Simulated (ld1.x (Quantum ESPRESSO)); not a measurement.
Building the RRKJ potential for uranium (PW91, fully relativistic).

The input file (ld1.x (Quantum ESPRESSO) 7.5):

```
&input
   title='U', zed=92., rel=2, dft='PW91', iswitch=3,
   config='[Rn] 5f3 6d1 7s1.75 7p0.25', rel_dist='average',
   nld=7, rlderiv=4.55, eminld=-6.0, emaxld=5.0, deld=0.02
 /
 &inputp
   pseudotype=2, tm=.false., rho0=0.01, lloc=0,
   nlcc=.true., rcore=1.45,
   file_pseudopw='U.UPF', file_wfcaegen='ae.wfc', file_wfcncgen='nc.wfc', file_beta='beta', file_chi='chi'
 /
4
6P  2  1   6.00   0.00  2.95  2.95  0.0
6D  3  2   1.00   0.00  4.20  4.20  0.0
5F  4  3   3.00   0.00  1.85  1.85  0.0
6S  1  0   2.00   0.00  1.55  1.55  0.0
 &test
   configts(1)='5f3 6s2 6p6 6d1 7s1.75 7p0.25'
 /
```

Command:

```bash
ld1.x < U.in > U.out
```

Output (shortened: banner, matrices, multipoles, cross overlaps and the repeated all-electron block are left out):

```
Program LD1 v.7.5
 classical turning point too close to mesh           7           1           1
 classical turning point too close to mesh           7           1          -2
     --------------------------- All-electron run ----------------------------

     U
     dirac relativistic calculation

     atomic number is 92.00
     dft =PW91   lsd =0 sic =0 latt =0  beta=0.20 tr2=1.0E-14
     Exchange-correlation= PW91
                           (   1   4   2   2   0   0   0)
     mesh =1291 r(mesh) =  99.80432 a.u. xmin = -7.00 dx = 0.01250
     1 Ry =  13.60569312 eV, c = 137.03599908

     n l j   nl                  e(Ry)          e(Ha)          e(eV)
     Spin orbit split results
     1 0 0.5 1S 1( 2.00)     -8514.3626     -4257.1813   -115843.8050
     2 0 0.5 2S 1( 2.00)     -1590.0864      -795.0432    -21634.2270
     2 1 0.5 2P 1( 2.00)     -1532.8929      -766.4464    -20856.0700
     2 1 1.5 2P 1( 4.00)     -1251.3395      -625.6697    -17025.3408
     3 0 0.5 3S 1( 2.00)      -401.3676      -200.6838     -5460.8837
     3 1 0.5 3P 1( 2.00)      -375.4586      -187.7293     -5108.3748
     3 1 1.5 3P 1( 4.00)      -310.5834      -155.2917     -4225.7025
     4 0 0.5 4S 1( 2.00)      -102.2730       -51.1365     -1391.4957
     4 1 0.5 4P 1( 2.00)       -90.6172       -45.3086     -1232.9093
     4 1 1.5 4P 1( 4.00)       -73.7033       -36.8516     -1002.7840
     3 2 1.5 3D 1( 4.00)      -269.7152      -134.8576     -3669.6628
     3 2 2.5 3D 1( 6.00)      -256.5622      -128.2811     -3490.7064
     5 0 0.5 5S 1( 2.00)       -22.7295       -11.3648      -309.2512
     5 1 0.5 5P 1( 2.00)       -18.2130        -9.1065      -247.8002
     5 1 1.5 5P 1( 4.00)       -14.2127        -7.1064      -193.3737
     4 2 1.5 4D 1( 4.00)       -55.1877       -27.5938      -750.8668
     4 2 2.5 4D 1( 6.00)       -52.0794       -26.0397      -708.5770
     6 0 0.5 6S 1( 2.00)        -3.5289        -1.7645       -48.0132
     5 2 1.5 5D 1( 4.00)        -7.6198        -3.8099      -103.6732
     5 2 2.5 5D 1( 6.00)        -7.0272        -3.5136       -95.6099
     4 3 2.5 4F 1( 6.00)       -27.7511       -13.8756      -377.5733
     4 3 3.5 4F 1( 8.00)       -26.9415       -13.4708      -366.5580
     6 1 0.5 6P 1( 2.00)        -2.2274        -1.1137       -30.3047
     6 1 1.5 6P 1( 4.00)        -1.5746        -0.7873       -21.4230
     5 3 2.5 5F 1( 1.29)        -0.2999        -0.1500        -4.0808
     5 3 3.5 5F 1( 1.71)        -0.2389        -0.1194        -3.2501
     6 2 1.5 6D 1( 0.40)        -0.2176        -0.1088        -2.9604
     6 2 2.5 6D 1( 0.60)        -0.1806        -0.0903        -2.4568
     7 0 0.5 7S 1( 1.75)        -0.3315        -0.1657        -4.5099
     7 1 0.5 7P 1( 0.08)        -0.1327        -0.0663        -1.8055
     7 1 1.5 7P 1( 0.17)        -0.0902        -0.0451        -1.2267
     Averaged results
     1 0     1S 1( 2.00)     -8514.3626     -4257.1813   -115843.8050
     2 0     2S 1( 2.00)     -1590.0864      -795.0432    -21634.2270
     2 1     2P 1( 6.00)     -1345.1906      -672.5953    -18302.2505
     3 0     3S 1( 2.00)      -401.3676      -200.6838     -5460.8837
     3 1     3P 1( 6.00)      -332.2085      -166.1042     -4519.9266
     4 0     4S 1( 2.00)      -102.2730       -51.1365     -1391.4957
     4 1     4P 1( 6.00)       -79.3412       -39.6706     -1079.4925
     3 2     3D 1(10.00)      -261.8234      -130.9117     -3562.2889
     5 0     5S 1( 2.00)       -22.7295       -11.3648      -309.2512
     5 1     5P 1( 6.00)       -15.5461        -7.7731      -211.5159
     4 2     4D 1(10.00)       -53.3227       -26.6614      -725.4929
     6 0     6S 1( 2.00)        -3.5289        -1.7645       -48.0132
     5 2     5D 1(10.00)        -7.2643        -3.6321       -98.8352
     4 3     4F 1(14.00)       -27.2885       -13.6442      -371.2788
     6 1     6P 1( 6.00)        -1.7922        -0.8961       -24.3835
     5 3     5F 1( 3.00)        -0.2650        -0.1325        -3.6061
     6 2     6D 1( 1.00)        -0.1954        -0.0977        -2.6582
     7 0     7S 1( 1.75)        -0.3315        -0.1657        -4.5099
     7 1     7P 1( 0.25)        -0.1043        -0.0522        -1.4196

     final scf error:  3.3E-15 reached in  35 iterations

     Etot =  -56170.292363 Ry,  -28085.146181 Ha, -764235.760516 eV

     Ekin =   68941.024101 Ry,   34470.512050 Ha,  937990.417500 eV
     Encl = -145094.869041 Ry,  -72547.434520 Ha,-1974116.261889 eV
     Eh   =   20945.506106 Ry,   10472.753053 Ha,  284978.128382 eV
     Exc  =    -961.953529 Ry,    -480.976764 Ha,  -13088.044508 eV

     normalization and overlap integrals

     s(1S/1S) =  1.000000  <r> =   0.0136  <r2> =    0.0003  r(max) =   0.0082
     s(2S/2S) =  1.000000  <r> =   0.0565  <r2> =    0.0039  r(max) =   0.0481
     s(2P/2P) =  1.000000  <r> =   0.0458  <r2> =    0.0027  r(max) =   0.0352
     s(2P/2P) =  1.000000  <r> =   0.0560  <r2> =    0.0038  r(max) =   0.0435
     s(3S/3S) =  1.000000  <r> =   0.1471  <r2> =    0.0249  r(max) =   0.1375
     s(3P/3P) =  1.000000  <r> =   0.1382  <r2> =    0.0224  r(max) =   0.1275
     s(3P/3P) =  1.000000  <r> =   0.1566  <r2> =    0.0285  r(max) =   0.1445
     s(4S/4S) =  1.000000  <r> =   0.3199  <r2> =    0.1157  r(max) =   0.3060
     s(4P/4P) =  1.000000  <r> =   0.3183  <r2> =    0.1154  r(max) =   0.3022
     s(4P/4P) =  1.000000  <r> =   0.3548  <r2> =    0.1430  r(max) =   0.3339
     s(3D/3D) =  1.000000  <r> =   0.1351  <r2> =    0.0214  r(max) =   0.1112
     s(3D/3D) =  1.000000  <r> =   0.1405  <r2> =    0.0230  r(max) =   0.1154
     s(5S/5S) =  1.000000  <r> =   0.6675  <r2> =    0.4982  r(max) =   0.6317
     s(5P/5P) =  1.000000  <r> =   0.6948  <r2> =    0.5422  r(max) =   0.6559
     s(5P/5P) =  1.000000  <r> =   0.7740  <r2> =    0.6724  r(max) =   0.7249
     s(4D/4D) =  1.000000  <r> =   0.3517  <r2> =    0.1425  r(max) =   0.3217
     s(4D/4D) =  1.000000  <r> =   0.3626  <r2> =    0.1513  r(max) =   0.3339
     s(6S/6S) =  1.000000  <r> =   1.4738  <r2> =    2.4267  r(max) =   1.3542
     s(5D/5D) =  1.000000  <r> =   0.8681  <r2> =    0.8560  r(max) =   0.7813
     s(5D/5D) =  1.000000  <r> =   0.8963  <r2> =    0.9126  r(max) =   0.8112
     s(4F/4F) =  1.000000  <r> =   0.3521  <r2> =    0.1453  r(max) =   0.2839
     s(4F/4F) =  1.000000  <r> =   0.3575  <r2> =    0.1496  r(max) =   0.2874
     s(6P/6P) =  1.000000  <r> =   1.6506  <r2> =    3.0641  r(max) =   1.4780
     s(6P/6P) =  1.000000  <r> =   1.8920  <r2> =    4.0352  r(max) =   1.6748
     s(5F/5F) =  1.000000  <r> =   1.4751  <r2> =    2.7507  r(max) =   1.0547
     s(5F/5F) =  1.000000  <r> =   1.5304  <r2> =    2.9938  r(max) =   1.0679
     s(6D/6D) =  1.000000  <r> =   3.1215  <r2> =   11.6586  r(max) =   2.3472
     s(6D/6D) =  1.000000  <r> =   3.3398  <r2> =   13.4238  r(max) =   2.4675
     s(7S/7S) =  1.000000  <r> =   4.0307  <r2> =   18.3710  r(max) =   3.4581
     s(7P/7P) =  1.000000  <r> =   5.4072  <r2> =   33.7716  r(max) =   4.3851
     s(7P/7P) =  1.000000  <r> =   6.4710  <r2> =   48.4186  r(max) =   5.1588

     ------------------------ End of All-electron run ------------------------

     --------------------- Generating NC pseudopotential ---------------------

      Generating local pot.: lloc=0, matching radius rcloc =   1.5500

      Computing core charge for nlcc:

       r > 1.46 : true rho core
       r < 1.46 : rho core = a sin(br)/r    a=   5.08  b=   1.91

      Integrated core pseudo-charge :   6.57

     Fully relativistic calculation: |psi|^2

     Wfc 6P LC norm =  0.99976838 SC norm =  0.00023162 missing  0.00000000

     Wfc 6P LC norm =  0.99982329 SC norm =  0.00017669 missing  0.00000001

     Wfc 6D LC norm =  0.99993517 SC norm =  0.00006481 missing  0.00000002

     Wfc 6D LC norm =  0.99994349 SC norm =  0.00005545 missing  0.00000107

     Wfc 5F LC norm =  0.99970549 SC norm =  0.00029451 missing  0.00000000

     Wfc 5F LC norm =  0.99972107 SC norm =  0.00027886 missing  0.00000007

      Wfc   6P  rcut= 2.939  Estimated cut-off energy=       21.73 Ry
      This function has    0 nodes for 0 < r <    2.939

      Wfc   6P  rcut= 2.939  Estimated cut-off energy=       21.39 Ry
      This function has    0 nodes for 0 < r <    2.939

      Wfc   6D  rcut= 4.171  Estimated cut-off energy=       13.55 Ry
      This function has    0 nodes for 0 < r <    4.171

      Wfc   6D  rcut= 4.171  Estimated cut-off energy=       13.50 Ry
      This function has    0 nodes for 0 < r <    4.171

      Wfc   5F  rcut= 1.828  Estimated cut-off energy=       88.80 Ry
      This function has    0 nodes for 0 < r <    1.828

      Wfc   5F  rcut= 1.828  Estimated cut-off energy=       88.70 Ry
      This function has    0 nodes for 0 < r <    1.828

     ------------------- End of pseudopotential generation -------------------

 classical turning point too close to mesh           7           1           1
 classical turning point too close to mesh           7           1          -2
     Computing logarithmic derivative in   4.52438
     Message from routine compute phi:
     negative determinant

      ld=  -0.105720 f2ae -0.160227 faenor  0.471434
     Computing logarithmic derivative in   4.52438
     Computing the partial wave expansion
       no projector for channel:   0
     R is outside the sphere for l=    1 j= 0.50
     R is outside the sphere for l=    1 j= 1.50
     R is outside the sphere for l=    2 j= 1.50
     R is outside the sphere for l=    2 j= 2.50
     R is outside the sphere for l=    3 j= 2.50
     R is outside the sphere for l=    3 j= 3.50

     ---------------------- Testing the pseudopotential ----------------------

     U
     dirac relativistic calculation

     atomic number is 92.00   valence charge is 14.00
     dft =PW91   lsd =0 sic =0 latt =0  beta=0.20 tr2=1.0E-14
     mesh =1291 r(mesh) =  99.80432 xmin = -7.00 dx = 0.01250

     n l  j  nl             e AE (Ry)       e PS (Ry)    De AE-PS (Ry)
     4 3 2.5 5F   1( 1.29)       -0.29993       -0.29993       -0.00001
     4 3 3.5 5F   1( 1.71)       -0.23888       -0.23888        0.00000
     1 0 0.5 6S   1( 2.00)       -3.52890       -3.52894        0.00003
     2 1 0.5 6P   1( 2.00)       -2.22735       -2.22735       -0.00000
     2 1 1.5 6P   1( 4.00)       -1.57456       -1.57456       -0.00000
     3 2 1.5 6D   1( 0.40)       -0.21758       -0.21758        0.00000
     3 2 2.5 6D   1( 0.60)       -0.18057       -0.18057        0.00000
     2 0 0.5 7S   1( 1.75)       -0.33147       -0.33637        0.00490
     3 1 0.5 7P   1( 0.08)       -0.13270       -0.13697        0.00427
     3 1 1.5 7P   1( 0.17)       -0.09016       -0.09313        0.00297

     eps = 6.4E-15  iter = 20

     Etot =  -56170.292363 Ry,  -28085.146181 Ha, -764235.760516 eV
     Etotps =  -109.962626 Ry,     -54.981313 Ha,   -1496.117744 eV

     Ekin =      45.135996 Ry,      22.567998 Ha,     614.106515 eV
     Encl =    -206.696459 Ry,    -103.348229 Ha,   -2812.248585 eV
     Ehrt =      87.163458 Ry,      43.581729 Ha,    1185.919268 eV
     Ecxc =     -20.950512 Ry,     -10.475256 Ha,    -285.046244 eV
     (Ecc =      -5.911647 Ry,      -2.955823 Ha,     -80.432053 eV)
     Epseu=     -14.615110 Ry,      -7.307555 Ha,    -198.848698 eV

     ---------------------- End of pseudopotential test ----------------------
```

An occupied level of the Bessel-basis test differs from the generator's by 0.70 Ry, so cutoffs and ghosts were not judged. ld1.x takes every shell without a wave as core, so the model core holds the 7p, 7s electrons as well and exchange and correlation see them twice. This cancels in the reference configuration, but the file is broken for other ones, and its errors say nothing about a proper core correction.

Generation and configuration tests took about 18 s on one core of a shared server CPU.
